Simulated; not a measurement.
The numbers below are computed, except where a source is named.
The bromine ion Br+, 34 electrons, occupied as [Ar] 3d10 4s2 4p4.

Level of theory: scalar-relativistic Kohn-Sham, OLYP, spin-unpolarised, spherical densities, finite nucleus; Fermi nuclear charge, rms radius 4.1629 fm (a radial shooting solver on a logarithmic mesh with Libxc functionals).

Energy parts (hartree):
part                       energy
total                 -2607.03254
kinetic                2663.48347
electron-nucleus      -6272.77074
Hartree                1095.20033
exchange-correlation    -92.94560

Orbitals (lengths in bohr, moments of r in powers of bohr):
orbital  occ.  eigenvalue (hartree)     <r^2>   <1/r>
1s          2             -489.7844  0.002462   35.65
2s          2             -64.17183   0.04235   7.898
2p          6             -56.66243   0.03349   7.729
3s          2              -9.18798    0.3491   2.595
3p          6              -6.81397    0.3716   2.443
3d         10              -2.88894    0.4280   2.160
4s          2              -1.11464     3.040  0.8113
4p          4              -0.63968     4.451  0.6697
5s          0              -0.21934     24.86  0.2665

The highest occupied level is 4p at -17.407 eV. For comparison, the ionisation energy in NIST's Atomic Spectra Database is 21.591 eV (measured). In exact Kohn-Sham theory the highest level is minus the ionisation energy, but local and semilocal functionals leave it too shallow, through self-interaction and a potential that decays too fast; potentials with the right tail come closer. Summed over all electrons, <r^2> = 31.38 bohr^2, which gives a Langevin (diamagnetic) susceptibility term of -24.9 x 10^-6 cm^3/mol. The density falls to 0.001 e/bohr^3 at r = 3.82 bohr. The electron density at the nucleus is 4.496e+04 e/bohr^3 (large components only).

Beside tabulated values, note that spin-unpolarised runs miss the spin-polarisation part of the exchange energy of open shells.

Time and hardware: the run behind this took 0.1 s of wall time on one thread (processor not recorded).
